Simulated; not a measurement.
All-electron atom: the curium ion Cm2+ in [Rn] 5f8. Method: Dirac Kohn-Sham, BLYP, spin-unpolarised, spherical densities, point nucleus; open shells fill j = l - 1/2 first; computed with a radial shooting solver on a logarithmic mesh with Libxc functionals.

Unscreened Slater integrals over Kohn-Sham orbitals (cm^-1). Large and small components are both included.

integral          value
F0(5f7/2,5f7/2)  154270
F2(5f7/2,5f7/2)   74611
F4(5f7/2,5f7/2)   48075
F6(5f7/2,5f7/2)   35073
F0(5f7/2,5f5/2)  156930
F2(5f7/2,5f5/2)   76053
F4(5f7/2,5f5/2)   49059
G2(5f7/2,5f5/2)   75949
G4(5f7/2,5f5/2)   49006
G6(5f7/2,5f5/2)   35774
F0(5f7/2,6p3/2)  124140
F2(5f7/2,6p3/2)   54550
G2(5f7/2,6p3/2)   37230
G4(5f7/2,6p3/2)   27035
F0(5f7/2,6p1/2)  138210
G4(5f7/2,6p1/2)   35717
F0(5f5/2,5f5/2)  159720
F2(5f5/2,5f5/2)   77633
F4(5f5/2,5f5/2)   50151
F0(5f5/2,6p3/2)  125430
F2(5f5/2,6p3/2)   54229
G2(5f5/2,6p3/2)   35826
G4(5f5/2,6p3/2)   26200
F0(5f5/2,6p1/2)  139990
G2(5f5/2,6p1/2)   49122
F0(6p3/2,6p3/2)  110900
F2(6p3/2,6p3/2)   60445
F0(6p3/2,6p1/2)  118900
G2(6p3/2,6p1/2)   60177
F0(6p1/2,6p1/2)  129780

Cost: the calculation behind this needed 0.29 s (wall time) on one thread (processor not recorded).
